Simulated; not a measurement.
Ligand exchange: C3H7I + C2HCl3Si → C2H4ClI + C3H4Cl2Si

Gas-phase species: C3H7I (2-iodopropane) `CC(C)I`, singlet; C2HCl3Si `C#C[Si](Cl)(Cl)Cl`, singlet; C2H4ClI `CC(Cl)I`, singlet; C3H4Cl2Si `C#C[Si](C)(Cl)Cl`, singlet. The partners trade CH3 for Cl: C–CH3 and Si–Cl bonds give way to C–Cl and Si–CH3.

Shapes, held fixed at every level: PBE0-D4/def2-TZVP. Programs: an electronic-structure code. The zero-point and thermal change to 298 K, harmonic and unscaled (PBE0-D4/def2-TZVP), is -4.8 kJ/mol.

```json
{"level": "HF/def2-TZVPP", "kind": "Hartree–Fock", "ΔH(298 K) (kJ/mol)": "+116.5", "less CCSD(T)/def2-TZVPP": "+7.2"}
{"level": "SPW92/def2-TZVPP", "kind": "LDA", "ΔH(298 K) (kJ/mol)": "+103.0", "less CCSD(T)/def2-TZVPP": "-6.3"}
{"level": "PBE-D4/def2-TZVPP", "kind": "GGA", "ΔH(298 K) (kJ/mol)": "+101.0", "less CCSD(T)/def2-TZVPP": "-8.3"}
{"level": "B3LYP-D4/def2-TZVPP", "kind": "global hybrid", "ΔH(298 K) (kJ/mol)": "+105.4", "less CCSD(T)/def2-TZVPP": "-3.9"}
{"level": "PBE0-D4/def2-TZVPP", "kind": "global hybrid", "ΔH(298 K) (kJ/mol)": "+106.7", "less CCSD(T)/def2-TZVPP": "-2.6"}
{"level": "CCSD/def2-TZVPP", "kind": "coupled cluster or CI", "ΔH(298 K) (kJ/mol)": "+110.7", "less CCSD(T)/def2-TZVPP": "+1.4"}
{"level": "CCSD(T)/def2-TZVPP", "kind": "coupled cluster or CI", "ΔH(298 K) (kJ/mol)": "+109.3", "less CCSD(T)/def2-TZVPP": "0.0"}
```

The highest level, CCSD(T)/def2-TZVPP, gives ΔH(298 K) = +109.3 kJ/mol; the levels span +101.0 to +116.5. The column of differences is taken from that level and isn't an error. No measured value is set beside it here. For atoms past krypton def2 sets carry core potentials with scalar relativity. Outer-core shells of I are correlated, in sets that cover them unevenly.

Run times: 24 timed runs behind this (inputs of 7 to 11 atoms) needed 1 s to 3.5 min of wall time each (median 3.6 s), on 4 threads of Arm Neoverse V2 (where recorded). Among them: PBE-D4/def2-TZVPP single point (4 runs), 2 to 3.6 s each; CCSD(T)/def2-TZVPP single point (4 runs), 1.7 to 3.5 min each. The times give a sense of scale, and aren't a controlled comparison. Some hosts were shared, so the times are rough. The program was a development build.
